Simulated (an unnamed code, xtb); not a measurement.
One start relaxed at several levels (xtb for GFN2-xTB, else the unnamed code in def2-TZVP with def2 ECPs; the unnamed code runs restricted): InI3, start shape: pyramidal, angles summing to 284°.

```xyz
4

In     0.3624     0.7682     0.8086
I     -0.2529     1.5848    -1.9593
I     -2.1125    -0.8031     1.1429
I      2.0030    -1.5498     0.0077
```
Charge 0, spin multiplicity 1.

Bonds are judged by distance (1.2 times the sum of covalent radii, 1.32 for bridging hydrogen, 1.5 where pieces are held stiffly; atoms across a flat four-ring of two O, N, S or halogen bridges, and doubly bridged s-block atoms, are not joined).

```json
[
 {"level": "GFN2-xTB", "first stationary point": "minimum", "lowering from it (kcal/mol)": "0.0", "final structure": "same bonds, trigonal planar", "point group": "D3h", "I–In bonds (Å)": "2.702", "lowest mode (cm⁻¹)": "46", "rough cost (core-s, shared machine)": "-"},
 {"level": "PBE0-D3(BJ)", "first stationary point": "minimum", "lowering from it (kcal/mol)": "0.0", "final structure": "same bonds, trigonal planar", "point group": "D3h", "I–In bonds (Å)": "2.638", "lowest mode (cm⁻¹)": "46", "rough cost (core-s, shared machine)": "200"}
]
```
